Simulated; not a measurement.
Reactions of CH$_{5}$AlF$_{2}$Si (`FC[SiH](F)[AlH2]`).

Program: an electronic-structure code. Geometries: PBE0-D4/def2-TZVP. ΔE: electronic, gas phase. CBS: MP2 limit from def2 TZ/QZ plus the TZ coupled-cluster correction, frozen cores. This one scheme is used for every species. Functionals use def2-TZVPP. B3LYP here is the variant with VWN-RPA as its local correlation; programs differ in this. One conformer a species, not always the lowest. Close contacts that the SMILES don't draw, and that count in the energies: S···Al 2.53 Å in `F[SiH]([AlH2])S`.

```csv
reaction,r2SCAN-D4 (eV),B3LYP-D4 (eV),B2PLYP (eV)
`FC[SiH](F)[AlH2]` → `C[SiH2][Al]([F])[F]`,-3.96,-3.88,-3.99
`FC[SiH](F)[AlH2]` + `N[SiH2]F` → `F[SiH2][NH][AlH2]` + `FC[SiH2]F`,-1.19,-1.20,-1.26
`FC[SiH](F)[AlH2]` + H₂ → `FC[SiH2]F` + `[AlH3]`,-0.22,-0.28,-0.36
`FC[SiH](F)[AlH2]` + NH₃ → `N[SiH](F)CF` + `[AlH3]`,-0.84,-0.87,-0.91
`FC[SiH](F)[AlH2]` + H₂O → `O[SiH](F)[AlH2]` + `CF`,-1.29,-1.32,-1.38
`FC[SiH](F)[AlH2]` + `NCF` → `FCNCF` + `F[SiH2][AlH2]`,0.13,0.13,0.11
`FC[SiH](F)[AlH2]` + H₂S → `F[SiH]([AlH2])S` + `CF`,-1.08,-0.95,-0.95
`FC[SiH](F)[AlH2]` + CH₃OH → `OC[SiH](F)CF` + `[AlH3]`,0.00,-0.01,-0.01
`FC[SiH](F)[AlH2]` + H₂ → `F[SiH2][AlH2]` + `CF`,-0.35,-0.40,-0.46
`FC[SiH](F)[AlH2]` + H₂O → `O[SiH]([AlH2])CF` + H–F,0.48,0.49,0.49
```

Question: Give the CCSD(T)/CBS values in the same order. (Best estimate.)

Answer: Computed: -4.02, -1.23, -0.28, -0.87, -1.30, 0.14, -0.97, 0.00, -0.41, 0.47 eV.

Largest T1 diagnostic: 0.013, for `C[SiH2][Al]([F])[F]`.

Wall-clock times of runs on species here (2 to 12 atoms): PBE0-D4/def2-TZVPP single point (21 runs), 0.05 to 5.5 s each; r2SCAN-D4/def2-TZVPP single point (21 runs), 0.2 to 8.5 s each; PBE0-D4/def2-TZVP relaxation (21 runs), 0.15 to 99 s each; PBE0-D4/def2-TZVP vibrational analysis (18 runs), 0.15 s to 4.3 min each. They ran on 2 to 4 threads of various AMD EPYC, Arm Neoverse and Intel Xeon processors (where recorded). Some hosts were shared, so the times are rough. The program was a development build.
